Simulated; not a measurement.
Consider the isomerisation: `[GeH3][CH]1N=CO1` → `[OH][GeH2][C]1=CN1`.

Isolated molecules relaxed with PBE0-D4/def2-TZVP; ΔE leaves out vibrations. CCSD(T)/CBS adds triple-zeta CCSD(T) − MP2 to the extrapolated MP2 energy (def2 sets, frozen cores). DFT in def2-TZVPP. B3LYP here is the variant with VWN-RPA as its local correlation; programs differ in this. For Ge outer-core shells are correlated without core-valence functions, which leaves a few kJ/mol of doubt a bond. Scalar relativity is left out up to krypton. Each species was taken in one conformer, which may not be the lowest.

`[GeH3][CH]1N=CO1`:

```xyz
10

Ge   -1.324    0.716    0.302
C     0.407   -0.207    0.530
N     0.524   -1.470   -0.191
C     1.405   -0.851   -0.883
O     1.452    0.383   -0.329
H    -1.217    2.130    0.890
H    -2.398   -0.084    1.051
H    -1.619    0.768   -1.201
H     0.756   -0.251    1.564
H     2.014   -1.136   -1.734
```

`[OH][GeH2][C]1=CN1`:

```xyz
10

O    -1.535   -0.993    1.463
Ge   -1.238   -0.506   -0.221
C     0.560    0.122   -0.378
C     1.732    0.297   -0.859
N     1.398    1.322    0.132
H    -1.644   -0.240    2.049
H    -1.425   -1.775   -1.054
H    -2.191    0.638   -0.606
H     2.530    0.091   -1.551
H     1.814    1.043    1.024
```

| level | ΔE (kcal/mol) | difference from CCSD(T)/CBS |
| --- | --- | --- |
| PBE-D4 | 22.0 | 4.2 |
| r2SCAN-D4 | 21.2 | 3.4 |
| PBE0-D4 | 22.0 | 4.2 |
| B3LYP-D4 | 19.8 | 2.0 |
| ωB97X-V | 22.3 | 4.5 |
| ωB97M-V | 20.5 | 2.7 |
| B2PLYP | 18.8 | 1.0 |
| PBE | 21.7 | 3.9 |
| B3LYP | 19.3 | 1.5 |
| HF/def2-TZVPP | 19.5 | 1.7 |
| MP2/def2-TZVPP | 17.2 | -0.6 |
| CCSD(T)/def2-TZVPP | 19.0 | 1.2 |
| HF/def2-QZVPP | 19.2 | 1.4 |
| SCS-MP2/def2-QZVPP | 16.6 | -1.2 |
| MP2/CBS(def2) | 15.9 | -1.9 |
| CCSD/CBS(def2) | 17.5 | -0.3 |
| CCSD(T)/CBS | 17.8 | 0 |

Largest T1 diagnostic among the species: 0.014.

CCSD(T)/CBS has its own doubt, a few kJ/mol and more with outer-core shells, so smaller differences from it don't rank the levels.

Wall-clock times of runs on species here (10 atoms): PBE-D4/def2-TZVPP single point (2 runs), 1.1 to 2.5 s each; B3LYP-D4/def2-TZVPP single point (2 runs), 1.9 to 4.7 s each; r2SCAN-D4/def2-TZVPP single point (2 runs), 1.9 to 5 s each; wB97M-V/def2-TZVPP single point (2 runs), 4.1 to 12 s each; MP2/def2-QZVPP single point (2 runs), 9.5 to 28 s each; CCSD(T)/def2-TZVPP single point (2 runs), 63 s to 3.6 min each. They ran on 4 threads of AMD EPYC 9R45 or Arm Neoverse V1. The hosts were shared with other jobs. The program was a development build.
